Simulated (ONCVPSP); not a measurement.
zirconium (Zr): ONCV pseudisation with PBE, scalar-relativistic reference atom.

ONCVPSP 4.0.1 input, shortened (lines: element, Z, core and valence counts, functional; n l f; lmax; l rc ep ncon nbas qcut; lloc lpopt rc5 dvloc0; l nproj debl; icmod fcfact rcfact), PBE, scalar-relativistic:

```
  Zr 40.00    6    4        4      upf
    1    0    2.00
    2    0    2.00
    2    1    6.00
    3    0    2.00
    3    1    6.00
    3    2   10.00
    4    0    2.00
    4    1    6.00
    4    2    2.00
    5    0    2.00
    2
    0    1.70    0.00    3    6    8.70
    1    2.20    0.00    3    6    7.10
    2    2.75    0.00    4    8    4.50
    4    5    1.20    2.00
    0    2    2.00
    1    2    3.80
    2    1    2.60
    4    0.65    0.00
```

What the tests gave:

```
Cutoffs needed             : 22 Ha and 26 Ha (the cutoffs (Ha) at which the residual kinetic energy of the hardest occupied pseudo-wave falls to 1 and 0.1 mHa per electron)
Ghost test                 : no bound ghost flagged; GHOST(+) flagged for s at 235.3 eV, d at 320.8 eV
Configuration tests        : 1 of 4 tests not solved or not reliable
rms error of d²Exc/dni dnj : 2.01 mHa without and 0.52 mHa with the model core
```

Generation and tests took about 13 s on one core of a shared server CPU.
